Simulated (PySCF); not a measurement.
Several orderings of computed values.

Species are written as SMILES; each is one conformer at its optimised geometry, gas phase, non-relativistic unless stated. Electronic properties by PySCF.

The conformers computed, where there is a choice (atom-mapped SMILES and torsion angles):
- `[CH3:1][C@@H:2]([SiH3:3])[O:4][Si@@H:5]([PH2:6])[O:7][SiH3:8]`: C1–C2–O4–Si5 84°, C2–O4–Si5–P6 35°, O4–Si5–O7–Si8 -26°, H–P6–Si5–O4 -89°, H–P6–Si5–O4 177°
- `[CH3:1][O:2][C@@H:3]([C:4]#[N:5])[C:6]([F:7])=[C:8]=[O:9]`: C1–O2–C3–C4 170°, O2–C3–C6–F7 110°
- `[CH2:1]=[C:2]([C:3](=[O:4])[OH:5])[C:6]([F:7])([Cl:8])[Cl:9]`: C1–C2–C3–O4 180°, C1–C2–C6–F7 -1°, H–O5–C3–C2 180°
- `[CH3:1][CH2:2][CH2:3][P@@:4]1(=[NH:5])[CH2:6][CH2:7][C@@H:8]1[CH3:9]`: C1–C2–C3–P4 -82°, C2–C3–P4–N5 61°
- `[CH3:1][CH2:2][C:3]([CH3:4])=[C:5]=[P:6][CH:7]1[CH2:8][CH2:9]1`: C1–C2–C3–C4 -84°, C5–P6–C7–C8 -147°
- `[CH3:1][C:2]#[C:3][CH2:4][CH2:5][O-:6]`: C3–C4–C5–O6 180°
- `[CH3:1][CH2:2][c:3]1[cH:4][pH:5][c:6]([CH2:7][CH3:8])[cH:9]1`: C1–C2–C3–C4 -104°, P5–C6–C7–C8 41°
- `[CH:1]#[C:2][Si@@H:3]([NH:4])[NH2:5]`: H–N4–Si3–C2 -114°, H–N5–Si3–C2 -145°, H–N5–Si3–C2 -9°

The conformers of `CC#C[Si@@H]1NC[C@@H](CF)N1` aren't listed.

Question: Rank by HOMO energy, highest first (PBE0/pcSseg-1 at GFN2-xTB geometries).
A. `C=C(C(=O)O)C(F)(Cl)Cl`
B. `C[C@@H]([SiH3])O[Si@@H](P)O[SiH3]`
C. `CC#C[Si@@H]1NC[C@@H](CF)N1`
D. `CO[C@@H](C#N)C(F)=C=O`

Answer: C (-6.42 eV), B (-7.33 eV), D (-7.50 eV), A (-8.51 eV).

Q: Give the two extremes of that set in hartree.

A: `C=C(C(=O)O)C(F)(Cl)Cl`: -0.313 Eh; `CC#C[Si@@H]1NC[C@@H](CF)N1`: -0.236 Eh.

Question: Rank by dipole moment, lowest first (PBE0/pcSseg-1 at GFN2-xTB geometries).
A. `C=C(C(=O)O)C(F)(Cl)Cl`
B. `CCC[P@@]1(=N)CC[C@@H]1C`
C. `CCC(C)=C=PC1CC1`
D. `C#Cc1sc(C)pc1[SiH3]`

Answer: D (1.27 D), C (1.73 D), B (3.06 D), A (3.64 D).

Q: By how much do the two ends of that ranking differ?

A: By 2.37 D, between `C=C(C(=O)O)C(F)(Cl)Cl` and `C#Cc1sc(C)pc1[SiH3]`.

Question: Rank by smallest rotational constant, lowest first (GFN2-xTB).
A. `CCC(C)=C=PC1CC1`
B. `C=C(C(=O)O)C(F)(Cl)Cl`
C. `CCC1=CPC(CC)=C1`
D. `C[C@@H]([SiH3])O[Si@@H](P)O[SiH3]`
E. `CO[C@@H](C#N)C(F)=C=O`
F. `C#C[Si@@H]([NH])N` [radical]
G. `CC#CCC[O-]`

Answer: D (0.482 GHz), A (0.547 GHz), C (0.680 GHz), B (0.907 GHz), E (1.082 GHz), G (1.221 GHz), F (2.246 GHz).

Question: Rank by HOMO–LUMO gap, highest first (PBE0/pcSseg-1 at GFN2-xTB geometries).
A. `CO[C@@H](C#N)C(F)=C=O`
B. `CCc1c[pH]c(CC)c1`
C. `C=C(C(=O)O)C(F)(Cl)Cl`
D. `C(C)C[P@@]1(=N)CC[C@@H]1C`
E. `CC#C[Si@@H]1NC[C@@H](CF)N1`
F. `CCC(C)=C=PC1CC1`

Answer: D (7.21 eV), E (6.52 eV), C (6.40 eV), F (5.76 eV), B (5.46 eV), A (4.80 eV).

Cost: 10 timed runs behind this (inputs of 10 to 25 atoms) took 13 s to 2.7 min of wall time each (median 74 s), on one thread of various Arm Neoverse and Intel Xeon processors (where recorded). Some hosts were shared with other jobs.
